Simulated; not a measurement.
The numbers below are computed, except where a source is named.
Initial-state core-level shifts of the fermium ion Fm3+ when its valence configuration changes from [Rn] 5f11. Code: a radial shooting solver on a logarithmic mesh with Libxc functionals. Model: Dirac Kohn-Sham, BLYP, spin-unpolarised, spherical densities, finite nucleus; open shells are shared between the two j in proportion to 2j + 1; Fermi nuclear charge, rms radius 5.89 fm (estimated from 0.836 A^(1/3) + 0.57 fm). Shifts are changes of the shell-averaged eigenvalues in eV (positive: less bound); the change of the density at the nucleus, which sets a Mossbauer isomer shift, is in e/bohr^3, on a base of 1.218e+07.

valence               4d       4f       6s       6p  density at nucleus
5f9 7s2          -17.490  -17.582  -12.196   -9.928               +1784
5f10 7s1          -8.429   -8.470   -6.014   -4.914                +817
5f10 6d1          -6.452   -6.497   -4.035   -3.108                +218
5f9 7p2          -20.475  -20.566  -15.087  -12.685                +586
5f10.5 6d0.5      -3.181   -3.203   -2.018   -1.559                +106
5f9.5 7s1 7p0.5  -13.647  -13.712   -9.831   -8.122               +1003
5f10 7p1          -9.943   -9.984   -7.501   -6.337                +271
5f9 6d2          -13.233  -13.332   -8.045   -6.160                +455
5f9 7s1 7p1      -18.997  -19.089  -13.658  -11.324               +1200

Cost: 10 timed runs behind this needed 0.19 to 0.21 s of wall time each (median 0.2 s), on one thread (processor not recorded).
